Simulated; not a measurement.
Reactions of CH5FOSeSi (`F[SiH2]OC[SeH]`).

Calculated with an electronic-structure code (gas phase, PBE0-D4/def2-TZVP geometries, no zero-point term in ΔE). CCSD(T)/CBS adds triple-zeta CCSD(T) − MP2 to the extrapolated MP2 energy (def2 sets, frozen cores). This one scheme is used for every species. Functionals use def2-TZVPP. def2 core potentials past Kr. For Ga, Ge, In, Se outer-core shells are correlated without core-valence functions, which leaves a few kJ/mol of doubt a bond. Scalar relativity is left out up to krypton. One conformer a species, not always the lowest.

```json
{"reaction": "`F[SiH2]OC[SeH]` + `OCO` → `OCO[SiH2]F` + `OC[SeH]`", "PBE0-D4 (kJ/mol)": "5", "CCSD/CBS(def2) (kJ/mol)": "5"}
{"reaction": "`F[SiH2]OC[SeH]` + NH₃ → `N[SiH2]F` + `OC[SeH]`", "PBE0-D4 (kJ/mol)": "35", "CCSD/CBS(def2) (kJ/mol)": "40"}
{"reaction": "`F[SiH2]OC[SeH]` + `[F][GaH][SH]` → `[F][Ga]([SH])[SeH]` + `CO[SiH2]F`", "PBE0-D4 (kJ/mol)": "-139", "CCSD/CBS(def2) (kJ/mol)": "-143"}
{"reaction": "`F[SiH2]OC[SeH]` + `O[Si](O)(O)O` → `O[Si](O)(O)O[SiH2]F` + `OC[SeH]`", "PBE0-D4 (kJ/mol)": "-17", "CCSD/CBS(def2) (kJ/mol)": "-18"}
{"reaction": "`F[SiH2]OC[SeH]` + `CO[SiH2]S` → `CO[SiH2]S[SiH2]F` + `OC[SeH]`", "PBE0-D4 (kJ/mol)": "27", "CCSD/CBS(def2) (kJ/mol)": "42"}
{"reaction": "`F[SiH2]OC[SeH]` + `CBO` → `CBO[SiH2]F` + `OC[SeH]`", "PBE0-D4 (kJ/mol)": "7", "CCSD/CBS(def2) (kJ/mol)": "5"}
{"reaction": "`F[SiH2]OC[SeH]` + `[F][InH][Cl]` → `[F][In]([Cl])[SeH]` + `CO[SiH2]F`", "PBE0-D4 (kJ/mol)": "-140", "CCSD/CBS(def2) (kJ/mol)": "-148"}
{"reaction": "`F[SiH2]OC[SeH]` + NH₃ → `NC[SeH]` + `O[SiH2]F`", "PBE0-D4 (kJ/mol)": "-7", "CCSD/CBS(def2) (kJ/mol)": "-9"}
{"reaction": "`F[SiH2]OC[SeH]` + H₂ → `C[SeH]` + `O[SiH2]F`", "PBE0-D4 (kJ/mol)": "-106", "CCSD/CBS(def2) (kJ/mol)": "-113"}
{"reaction": "`F[SiH2]OC[SeH]` + `C[BH][GeH3]` → `C[B]([GeH3])[SeH]` + `CO[SiH2]F`", "PBE0-D4 (kJ/mol)": "-139", "CCSD/CBS(def2) (kJ/mol)": "-138"}
```

**Question.** Give the CCSD(T)/CBS values in the same order. (Best estimate.)

**Answer.** The calculation gave: 5, 40, -141, -17, 38, 6, -145, -7, -108, -140 kJ/mol.

Largest T1 diagnostic: 0.015, for `[F][InH][Cl]`.

Wall times of runs on species here (2 to 13 atoms): PBE0-D4/def2-TZVPP single point (23 runs), 0.05 to 20 s each on 2 to 4 threads, plus one NVIDIA H100 GPU for 2 of the runs; PBE0-D4/def2-TZVP vibrational analysis (17 runs), 0.15 s to 4.1 min each on 2 to 4 threads, plus one NVIDIA H100 GPU for 2 of the runs. They ran on various AMD EPYC, Arm Neoverse and Intel Xeon processors (where recorded). Some hosts and some GPUs were shared, and the program was a development build.
